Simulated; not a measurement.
A geometry relaxed with B3LYP-D3(BJ)/def2-TZVP, charge 0, multiplicity 3:

```xyz
5

C      0.0017    -0.0459     0.0024
N     -0.0494     1.3586    -0.0723
H      0.9387    -0.4282    -0.4300
H     -0.0541    -0.3856     1.0477
H     -0.8368    -0.4990    -0.5478
```

Task: Write the SMILES and the bond lengths and angles.

Result: `C[N]`
Bonded distances (Å): C1–N2 1.407, C1–H3 1.101, C1–H4 1.101, C1–H5 1.101. Bond angles (°): N2–C1–H3 110.9, N2–C1–H4 110.9, N2–C1–H5 110.9, H3–C1–H4 108.0, H3–C1–H5 108.0, H4–C1–H5 108.0.
